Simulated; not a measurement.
Ionisation ladder of selenium, from Se19+ to Se21+. Each ion is in the ground configuration listed by NIST, and IE = E(next ion) - E(this ion). All-electron calculation, Dirac Kohn-Sham, PBE, spin-unpolarised, spherical densities, finite nucleus; open shells fill j = l - 1/2 first; Fermi nuclear charge, rms radius 4.14 fm. Program: a radial shooting solver on a logarithmic mesh with Libxc functionals.

species  configuration  E (hartree)  IE, Delta-SCF (eV)  <r> HOMO (bohr)  IE, NIST (eV)       kind  error (eV)
Se19+     [Ne] 3s2 3p3  -2224.10695              788.71            0.486            798  semi-emp.        -9.3
Se20+     [Ne] 3s2 3p2  -2195.12223              845.27            0.475            846  semi-emp.        -0.5
Se21+     [Ne] 3s2 3p1  -2164.05929              893.14            0.469            887  semi-emp.        +6.1

Reference values: NIST Atomic Spectra Database (exp. = measured, semi-emp. = semi-empirical, theory = theoretical value adopted there). Errors are taken from the NIST values before rounding. The ionisation energy per charge of the ion left behind rises most, in proportion, at Se20+ ([Ne] 3s2 3p2), from 39.436 to 40.251 eV. Against the entries that are not theoretical the mean signed error is -0.2 % and the largest -1.2 %. Spin polarisation and multiplet splitting are left out, so open shells lie too high by an amount that depends on their filling.

Beside tabulated values, note that spin-unpolarised runs miss the spin-polarisation part of the exchange energy of open shells.

Cost: 4 timed runs behind this took 0.06 to 4 s of wall time each, on one thread (processor not recorded).
